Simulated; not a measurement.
CClF3, charge +2, triplet, at the geometry of the source list (a state made from the parent by changing its charge; the spin is typed, not shown lowest); SVWN5/def2-SVP.

Here is a job for the program.
Input:
```yaml
crystal:
  periodic: [false, false, false]
  atoms:
    - {symbol: F, position_ang: [-0.57610000, -0.63500000, -1.04370000]}
    - {symbol: C, position_ang: [-0.07440000, -0.00180000, 0.00350000]}
    - {symbol: F, position_ang: [-0.57130000, 1.22370000, 0.02310000]}
    - {symbol: F, position_ang: [-0.47540000, -0.62840000, 1.09700000]}
    - {symbol: Cl, position_ang: [1.69720000, 0.04150000, -0.08000000]}
basis:
  gaussian:
    orbitals: def2-SVP
hamiltonian:
  xc: {name: SVWN5}
total_charge: 2
magnetization: {spin_polarized: true, initial_magnetization: 2}
```

### Question
Write the output that the program gives for this input, abridged.

### Answer

```
Functional definition: SVWN5
797 factors; their error is unknown
mean field evaluation 1: about -21536.1776 eV, gradient 8.3e1 eV
mean field evaluation 2: about -21247.6295 eV, gradient 2.9e2 eV
mean field evaluation 4: about -21557.3979 eV, gradient 4.4e1 eV
mean field evaluation 8: about -21565.1007 eV, gradient 7.5e0 eV
mean field evaluation 16: about -21565.3377 eV, gradient 1.1e-1 eV
mean field evaluation 32: about -21565.2814 eV, gradient 3.8e-5 eV
mean field evaluation 64: about -21565.1959 eV, gradient 8.5e-1 eV
mean field evaluation 96: about -21564.7627 eV, gradient 3.6e0 eV
mean field -21565.28138573 eV, -792.5094734530 hartree, gradient 6.5e-6 eV, S^2 2.002166; 8 other end points of the search recorded, 0 dependent functions left out
reference -21565.28139766 eV, -792.5094738913 hartree; 25, 23 occupied and 49, 51 virtual orbitals, 797 factors
Total energy: -21565.28139766 eV, -792.5094738913 hartree
```
